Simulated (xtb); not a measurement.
xtb input (GFN2-xTB):

```bash
xtb mol.xyz --gfn 2 --sp --chrg 0 --uhf 1
```
mol.xyz:
```
10

C     -1.94808577     0.30992349     0.25039090
C     -1.60833114    -1.01390783     0.29982029
O     -0.28205442    -1.19551479     0.12719660
C      0.28839434     0.05583041    -0.04452519
C     -0.72164795     0.96129621     0.03069121
C      1.72299767     0.11043983    -0.24965494
O      2.34567803     1.13485397    -0.41206110
H     -2.93176031     0.73223706     0.35733477
H     -2.19178052    -1.90678239     0.44708210
H      2.21458903    -0.88166084    -0.24583456
```

Output:

```
           -------------------------------------------------
          |                Calculation Setup                |
           -------------------------------------------------

           -------------------------------------------------
          |                 G F N 2 - x T B                 |
           -------------------------------------------------

        Reference                      10.1021/acs.jctc.8b01176
      * Hamiltonian:
        H0-scaling (s, p, d)           1.850000    2.230000    2.230000
        zeta-weighting                 0.500000
      * Dispersion:
        s8                             2.700000
        a1                             0.520000
        a2                             5.000000
        s9                             5.000000
      * Repulsion:
        kExp                           1.500000    1.000000
        rExp                           1.000000
      * Coulomb:
        alpha                          2.000000
        third order                    shell-resolved
        anisotropic                    true
        a3                             3.000000
        a5                             4.000000
        cn-shift                       1.200000
        cn-exp                         4.000000
        max-rad                        5.000000

          ...................................................
          :                      SETUP                      :
          :.................................................:
          :  # basis functions                  31          :
          :  # atomic orbitals                  31          :
          :  # shells                           17          :
          :  # electrons                        35          :
          :  max. iterations                   250          :
          :  Hamiltonian                  GFN2-xTB          :
          :  restarted?                      false          :
          :  GBSA solvation                  false          :
          :  PC potential                    false          :
          :  electronic temp.          300.0000000     K    :
          :  accuracy                    1.0000000          :
          :  -> integral cutoff          0.2500000E+02      :
          :  -> integral neglect         0.1000000E-07      :
          :  -> SCF convergence          0.1000000E-05 Eh   :
          :  -> wf. convergence          0.1000000E-03 e    :
          :  Broyden damping             0.4000000          :
          :  net charge                          0          :
          :  unpaired electrons                  1          :
          ...................................................

 iter      E             dE          RMSdq      gap      omega  full diag
   1    -20.4268884 -0.204269E+02  0.611E+00    2.46       0.0  T
   2    -20.4476564 -0.207680E-01  0.356E+00    2.03       1.0  T
   3    -20.4399679  0.768846E-02  0.192E+00    2.55       1.0  T
   4    -20.4553194 -0.153515E-01  0.341E-01    2.21       1.0  T
   5    -20.4560036 -0.684159E-03  0.111E-01    2.24       1.0  T
   6    -20.4560248 -0.212175E-04  0.499E-02    2.24       1.0  T
   7    -20.4560299 -0.509626E-05  0.233E-02    2.23       1.4  T
   8    -20.4560319 -0.203753E-05  0.886E-03    2.24       3.6  T
   9    -20.4560322 -0.331225E-06  0.358E-03    2.23       8.8  T
  10    -20.4560323 -0.687901E-07  0.122E-03    2.24      26.0  T
  11    -20.4560323 -0.112793E-08  0.541E-04    2.24      58.5  T
  12    -20.4560323 -0.941821E-09  0.127E-04    2.24     248.2  T

   *** convergence criteria satisfied after 12 iterations ***

         #    Occupation            Energy/Eh            Energy/eV
      -------------------------------------------------------------
         1        2.0000           -0.7690887             -20.9280
       ...           ...                  ...                  ...
        12        2.0000           -0.5259193             -14.3110
        13        2.0000           -0.5098788             -13.8745
        14        2.0000           -0.5014702             -13.6457
        15        2.0000           -0.4608185             -12.5395
        16        2.0000           -0.4309283             -11.7262
        17        2.0000           -0.4148931             -11.2898
        18        1.0000           -0.3857841             -10.4977 (HOMO)
        19                         -0.3036347              -8.2623 (LUMO)
        20                         -0.2244731              -6.1082
        21                         -0.1659665              -4.5162
        22                          0.0365390               0.9943
        23                          0.0696543               1.8954
       ...                                ...                  ...
        31                          0.6642873              18.0762
      -------------------------------------------------------------
                  HL-Gap            0.0821494 Eh            2.2354 eV
             Fermi-level           -0.3725240 Eh          -10.1369 eV

 SCC (total)                   0 d,  0 h,  0 min,  0.005 sec
 SCC setup                      ...        0 min,  0.000 sec (  1.885%)
 Dispersion                     ...        0 min,  0.000 sec (  1.053%)
 classical contributions        ...        0 min,  0.000 sec (  0.427%)
 integral evaluation            ...        0 min,  0.001 sec ( 13.731%)
 iterations                     ...        0 min,  0.002 sec ( 52.031%)
 molecular gradient             ...        0 min,  0.001 sec ( 28.554%)
 printout                       ...        0 min,  0.000 sec (  2.123%)

         :::::::::::::::::::::::::::::::::::::::::::::::::::::
         ::                     SUMMARY                     ::
         :::::::::::::::::::::::::::::::::::::::::::::::::::::
         :: total energy             -20.213802844289 Eh    ::
         :: gradient norm              0.030681149391 Eh/a0 ::
         :: HOMO-LUMO gap              2.235399409891 eV    ::
         ::.................................................::
         :: SCC energy               -20.456031871104 Eh    ::
         :: -> isotropic ES            0.029683519023 Eh    ::
         :: -> anisotropic ES          0.000587463269 Eh    ::
         :: -> anisotropic XC          0.004522617371 Eh    ::
         :: -> dispersion             -0.006392405385 Eh    ::
         :: repulsion energy           0.242229026815 Eh    ::
         :: add. restraining           0.000000000000 Eh    ::
         :: total charge               0.000000000000 e     ::
         :::::::::::::::::::::::::::::::::::::::::::::::::::::

           -------------------------------------------------
          |                Property Printout                |
           -------------------------------------------------

    * Orbital Energies and Occupations

         #    Occupation            Energy/Eh            Energy/eV
      -------------------------------------------------------------
         1        2.0000           -0.7690887             -20.9280
       ...           ...                  ...                  ...
         6        2.0000           -0.6218047             -16.9202
         7        2.0000           -0.5968587             -16.2414
         8        2.0000           -0.5967475             -16.2383
         9        2.0000           -0.5862185             -15.9518
        10        2.0000           -0.5520285             -15.0215
        11        2.0000           -0.5396665             -14.6851
        12        2.0000           -0.5259193             -14.3110
        13        2.0000           -0.5098788             -13.8745
        14        2.0000           -0.5014702             -13.6457
        15        2.0000           -0.4608185             -12.5395
        16        2.0000           -0.4309283             -11.7262
        17        2.0000           -0.4148931             -11.2898
        18        1.0000           -0.3857841             -10.4977 (HOMO)
        19                         -0.3036347              -8.2623 (LUMO)
        20                         -0.2244731              -6.1082
        21                         -0.1659665              -4.5162
        22                          0.0365390               0.9943
        23                          0.0696543               1.8954
        24                          0.1098761               2.9899
        25                          0.1500732               4.0837
        26                          0.1820687               4.9543
        27                          0.2652801               7.2186
        28                          0.3854606              10.4889
        29                          0.4554563              12.3936
       ...                                ...                  ...
        31                          0.6642873              18.0762
      -------------------------------------------------------------
                  HL-Gap            0.0821494 Eh            2.2354 eV
             Fermi-level           -0.3725240 Eh          -10.1369 eV

     #   Z          covCN         q      C6AA      α(0)
     1   6 C        2.969    -0.044    29.089     8.847
     2   6 C        3.061     0.090    25.941     8.352
     3   8 O        1.729    -0.186    17.116     5.586
     4   6 C        3.024     0.098    25.800     8.332
     5   6 C        2.141    -0.026    31.433     9.063
     6   6 C        2.758     0.203    23.677     7.968
     7   8 O        0.857    -0.321    20.166     6.021
     8   1 H        0.926     0.071     2.075     2.252
     9   1 H        0.926     0.075     2.036     2.231
    10   1 H        0.922     0.040     2.444     2.445

 Mol. C6AA /au·bohr⁶  :       1520.086860
 Mol. C8AA /au·bohr⁸  :      37520.198536
 Mol. α(0) /au        :         61.097325

Wiberg/Mayer (AO) data.
largest (>0.10) Wiberg bond orders for each atom

 ---------------------------------------------------------------------------
     #   Z sym  total        # sym  WBO       # sym  WBO       # sym  WBO
 ---------------------------------------------------------------------------
     1   6 C    3.979 --     2 C    1.547     5 C    1.346     8 H    0.968
     2   6 C    3.914 --     1 C    1.547     3 O    1.162     9 H    0.958
                             4 C    0.127
     3   8 O    2.438 --     2 C    1.162     4 C    1.050     5 C    0.112
     4   6 C    3.900 --     5 C    1.528     6 C    1.093     3 O    1.050
                             2 C    0.127
     5   6 C    3.147 --     4 C    1.528     1 C    1.346     3 O    0.112
     6   6 C    3.940 --     7 O    1.850     4 C    1.093    10 H    0.929
     7   8 O    2.084 --     6 C    1.850
     8   1 H    0.995 --     1 C    0.968
     9   1 H    0.994 --     2 C    0.958
    10   1 H    0.998 --     6 C    0.929
 ---------------------------------------------------------------------------

Topologies differ in total number of bonds
Writing topology from bond orders to xtbtopo.mol

molecular dipole:
                 x           y           z       tot (Debye)
 q only:       -1.218      -0.698       0.222
   full:       -1.362      -1.008       0.265       4.360
molecular quadrupole (traceless):
                xx          xy          yy          xz          yz          zz
 q only:        0.685      -3.243      -1.037       0.201       0.562       0.352
  q+dip:        0.932      -5.317      -0.695       0.239       0.786      -0.237
   full:       -0.179      -4.697      -1.576       0.637       0.914       1.754

           -------------------------------------------------
          | TOTAL ENERGY              -20.213802844289 Eh   |
          | GRADIENT NORM               0.030681149391 Eh/α |
          | HOMO-LUMO GAP               2.235399409891 eV   |
           -------------------------------------------------

------------------------------------------------------------------------
Note: The following floating-point exceptions are signalling: IEEE_UNDERFLOW_FLAG IEEE_DENORMAL
normal termination of xtb
------------------------------------------------------------------------
 total:
 SCF:
```
